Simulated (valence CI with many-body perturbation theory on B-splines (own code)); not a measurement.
Results of a calculation; reference values are marked as such.
Ts XXXVII: what each term of the Hamiltonian does

Level of theory: valence CI with perturbative core correlation (CI+MBPT): three valence electrons over a frozen Dirac-Fock core [Xe] 4f14 5d10, radial functions for each j: 8 s, 8 p, 9 d, 9 f, 6 g, 3 h, 2 i, with the one-electron correlation potential Σ1, the two-electron term Σ2, the three-electron term Σ3, Breit, model QED; selected CI, second order for the rest (own B-spline code, finite nucleus).

No measured spectrum was set against this ion. As an estimate, large intervals hold to a few tenths of a per cent, small ones and those within an open d or f shell to about a per cent. The start configuration was taken from a lighter ion of the sequence.

Each rung adds one term. CI alone is the Dirac-Coulomb CI over the frozen core; QED comes last and gives the full result, which names the levels. Energies are above (5f5/2^3) J=9/2 on the same rung, in cm⁻¹.

Levels are named by their leading jj configuration (3d3/2^4 stands for four electrons in 3d with j = 3/2), which in mixed levels can hold well under half, so a name can repeat and another be missing. Letters in brackets count levels of one name in rising energy.

| Level | CI alone | + Σ1 | + Σ2 | + Σ3 | + Breit | Full |
| --- | --- | --- | --- | --- | --- | --- |
| (5f5/2^3) J=3/2 | 30249 | 30300 | 28894 | 29152 | 29635 | 29640 |
| (5f5/2^3) J=5/2 | 50996 | 51102 | 49277 | 49405 | 49875 | 49900 |
| (5f5/2^2 5f7/2) J=11/2 [a] | 89223 | 90696 | 91650 | 91719 | 89397 | 89760 |
| (5f5/2^2 5f7/2) J=9/2 [a] | 105591 | 107062 | 107745 | 107619 | 105477 | 105835 |
| (5f5/2^2 5f7/2) J=5/2 [a] | 116543 | 118055 | 117767 | 117839 | 116033 | 116398 |
| (5f5/2^2 5f7/2) J=3/2 [a] | 116378 | 117897 | 117940 | 118439 | 116731 | 117099 |
| (5f5/2^2 5f7/2) J=13/2 | 119446 | 121007 | 120336 | 120352 | 117548 | 117926 |
| (5f5/2^2 5f7/2) J=7/2 [a] | 119130 | 120644 | 120847 | 120717 | 118684 | 119049 |
| (5f5/2^2 5f7/2) J=7/2 [b] | 132973 | 134544 | 133482 | 133588 | 131741 | 132120 |
| (5f5/2^2 5f7/2) J=15/2 | 136543 | 138107 | 135547 | 135603 | 132521 | 132896 |
| (5f5/2^2 5f7/2) J=5/2 [b] | 141643 | 143169 | 141253 | 141516 | 139907 | 140269 |
| (5f5/2^2 5f7/2) J=1/2 | 142005 | 143557 | 141781 | 142357 | 140619 | 140985 |
| (5f5/2^2 5f7/2) J=3/2 [b] | 142264 | 143800 | 142061 | 142434 | 140748 | 141113 |
| (5f5/2^2 5f7/2) J=11/2 [b] | 146547 | 148105 | 145432 | 145764 | 143326 | 143698 |
| (5f5/2^2 5f7/2) J=9/2 [b] | 158172 | 159851 | 156804 | 156890 | 154528 | 154922 |
| (5f5/2 5f7/2^2) J=13/2 [a] | 192312 | 195213 | 196425 | 196443 | 191844 | 192560 |
| (5f5/2^2 5f7/2) J=7/2 [c] | 202451 | 204447 | 201038 | 201213 | 199036 | 199498 |
| (5f5/2 5f7/2^2) J=9/2 [a] | 207779 | 210743 | 212067 | 211869 | 207564 | 208289 |
| (5f5/2 5f7/2^2) J=15/2 | 215230 | 218232 | 217772 | 217879 | 212769 | 213505 |

Q: How does the ionisation energy move along the ladder, and which term matters most?

A: CI alone 1123.5, + Σ1 1126.7, + Σ2 1129.5, + Σ3 1129.5, + Breit 1129.1, + QED 1129.3 eV. The largest step is Σ1, 3.3 eV.

Timing: the run behind this took 2.7 min of wall time on one thread of Arm Neoverse V1. The host was shared with other jobs.
